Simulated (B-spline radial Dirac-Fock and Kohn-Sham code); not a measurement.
## Auger decay of the 4s hole in No⁶⁺

System: the No⁶⁺ ion in the configuration [Rn] 5f10.

The run's input, task.json:

```json
{"items": [{
  "Z": 102,
  "q": 6,
  "cfg": [[1, 0, 2], [2, 0, 2], [2, 1, 6], [3, 0, 2], [3, 1, 6], [3, 2, 10], [4, 0, 2], [4, 1, 6], [4, 2, 10], [4, 3, 14], [5, 0, 2], [5, 1, 6], [5, 2, 10], [5, 3, 10], [6, 0, 2], [6, 1, 6]],
  "A": 259,
  "rrms": 5.8989,
  "do": ["binding", "quiet", "decay"],
  "holes": ["K", "L1", "L2", "L3", "M1", "M2", "M3", "M4", "M5", "N1", "N2", "N3", "N4", "N5", "N6", "N7"]
}]}
```

Command: `python xray_run.py task.json out`

Method: independent-particle rates on relativistic LDA orbitals of the hole state (multipoles up to L = 3, Coulomb Auger matrix elements, transition energies from Dirac-Fock). Computed with a radial B-spline solver. Kinetic energies are configuration averages from the vacuum level; the two-hole energies are estimated from single-hole states.

| transition | kinetic energy (eV) | width (meV) | share (%) |
| --- | --- | --- | --- |
| N1-N3O1 | 1.30 | 751 | 5.8 |
| N1-N2P1 | 30.05 | 231 | 1.8 |
| N1-N2P2 | 63.06 | 204 | 1.6 |
| N1-N2O6 | 82.90 | 953 | 7.4 |
| N1-N2O7 | 85.86 | 1050 | 8.1 |
| N1-N2P3 | 87.04 | 270 | 2.1 |
| N1-N3O2 | 90.25 | 966 | 7.5 |
| N1-N3O3 | 203.5 | 674 | 5.2 |
| N1-N4O1 | 325.9 | 349 | 2.7 |
| N1-N3O4 | 336.5 | 544 | 4.2 |
| N1-N3O5 | 353.9 | 673 | 5.2 |
| N1-N5O1 | 400.0 | 479 | 3.7 |
| N1-N4O2 | 415.6 | 131 | 1.0 |
| N1-N3P1 | 451.8 | 160 | 1.2 |
| N1-N3P2 | 484.5 | 179 | 1.4 |
| N1-N5O2 | 489.2 | 182 | 1.4 |
| N1-N3O7 | 507.6 | 136 | 1.1 |
| N1-N6N6 | 661.1 | 184 | 1.4 |
| N1-N6N7 | 680.1 | 335 | 2.6 |
| N1-N7N7 | 701.6 | 300 | 2.3 |
| N1-N6O1 | 829.2 | 419 | 3.2 |
| N1-N7O1 | 849.4 | 538 | 4.2 |
| N1-N6O3 | 1031.2 | 319 | 2.5 |
| N1-N7O3 | 1051.5 | 309 | 2.4 |

Coster-Kronig rates are the weakest part of this model and often come out 1.5 to 2.5 times too large. Channels within a few eV of threshold rest on estimated energies and may be closed in reality. The listed channels hold 80 % of the non-radiative rate. Summed by principal shells, of 12.9 eV in all: NNO 73.7 %, NNP 12.4 %, NNN 8.8 %, NOO 4.2 %, NOP 0.8 %.
